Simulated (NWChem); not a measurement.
# AlPH₆O₃; SMILES of its parts P.[OH][Al]([OH])[OH]

```xyz
11

Al     0.0127    -0.6953    -0.1152
O      1.4846    -1.0216     0.7350
H      2.2430    -1.3043     0.2083
O      0.0479    -0.7038    -1.8456
H     -0.7451    -1.0162    -2.2998
O     -1.4854    -1.0522     0.6748
H     -1.4370    -1.5222     1.5170
P     -0.0191     1.8510     0.2173
H      1.0033     2.6338    -0.3631
H      0.0437     2.3748     1.5274
H     -1.1289     2.5925    -0.2445
```
Atoms are numbered in this order, from 1.

All runs use the structure optimised with B3LYP/6-31G* (spherical d).

Task: List the 4 lowest vertical singlet excitations from PBE0/6-31G* (spherical d), TDA (NWChem).

Result: 
| state | energy (eV) | oscillator strength | leading excitation (squared amplitude) |
|---|---|---|---|
| S1 | 6.93 | 0.023 | HOMO → LUMO (0.84) |
| S2 | 6.93 | 0.023 | HOMO → LUMO+1 (0.84) |
| S3 | 7.08 | 0.000 | HOMO−1 → LUMO (0.34) |
| S4 | 7.08 | 0.000 | HOMO−1 → LUMO+1 (0.33) |
